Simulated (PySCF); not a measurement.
Precursor series Hf F-OCH3. Gas-phase values, no solvent. One relaxed conformer stands for each flexible species; it need not be the lowest.

The HOMO from two functionals at the same geometries (r2SCAN-D4/def2-SVP), both in PySCF: PBE-D3(BJ)/def2-TZVP and B3LYP-D3(BJ)/def2-TZVP. B3LYP has the VWN-RPA correlation part, as in Gaussian. 

```tsv
species	PBE-D3(BJ)/def2-TZVP (eV)
0 of 4 F replaced by OCH3 ([Hf(F)4])	-10.10
1 of 4 F replaced by OCH3	-7.51
2 of 4 F replaced by OCH3 ([Hf(F)2(OCH3)2])	-6.85
3 of 4 F replaced by OCH3	-6.32
```

Task: What does B3LYP-D3(BJ)/def2-TZVP give for each?

Result: 
- 0 of 4 F replaced by OCH3 ([Hf(F)4]): -11.86
- 1 of 4 F replaced by OCH3: -8.86
- 2 of 4 F replaced by OCH3 ([Hf(F)2(OCH3)2]): -8.17
- 3 of 4 F replaced by OCH3: -7.62
Over these rows, drawn at random from the members with no instability flagged (it was tested for open shells, ions and some series alone), PBE minus B3LYP-D3(BJ): mean +1.43 eV, from +1.30 eV to +1.76 eV.
